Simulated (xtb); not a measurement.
C$_{3}$H$_{6}$NO (SMILES C[N]C(C)=O), doublet, geometry from GFN2-xTB, atoms displaced at random by about 0.06 Å a coordinate; xtb 6.7.1 with GFN2-xTB.

Starting point, a job that works:

Here is a job for xtb.
```
$ xtb mol.xyz --gfn 2 --chrg 0 --uhf 1 --opt --json

# file mol.xyz
11

C      1.95121325     0.04150773     0.14635377
N      0.77182926    -0.05469719     0.65472910
C     -0.47192009    -0.06612748    -0.19095184
C     -1.79263609    -0.24016472     0.67121974
O     -0.44365106     0.14987618    -1.30965227
H      2.04342767     1.06759259    -0.28034519
H      2.47589368     0.02256526     1.10958961
H      2.23405143    -0.65833055    -0.50862302
H     -2.28693981    -1.18811238     0.13502192
H     -2.38330504     0.62832731     0.49370568
H     -1.57323982    -0.44415487     1.65236938
```

It converges to -16.39683 Eh.

Edit:
```diff
-$ xtb mol.xyz --gfn 2 --chrg 0 --uhf 1 --opt --json
+$ xtb mol.xyz --gfn 2 --chrg 0 --uhf 1 --opt --gnf2 --json
```

Problem. What happens when this is run?

Solution. An option is misspelt. The program ignores the option; the run is otherwise unchanged.

Edit:
```diff
-$ xtb mol.xyz --gfn 2 --chrg 0 --uhf 1 --opt --json
+$ xtb mol.xyz --gfn 3 --chrg 0 --uhf 1 --opt --json
```

Problem. Predict the outcome of the edited job.

Solution. --gfn 3 names no method. The program accepts it and gives the same energy as the correct input, -16.39683 Eh, so here the slip does no harm.

Edit:
```diff
-$ xtb mol.xyz --gfn 2 --chrg 0 --uhf 1 --opt --json
+$ xtb mol.xyz --gfn 2 --chrg 0 --uhf 1 --opt --cycles 2 --json
```

Problem. Predict the outcome of the edited job.

Solution. --cycles 2 stops the optimiser early. The run doesn't converge: `*** FAILED TO CONVERGE GEOMETRY OPTIMIZATION IN 2 ITERATIONS ***`.
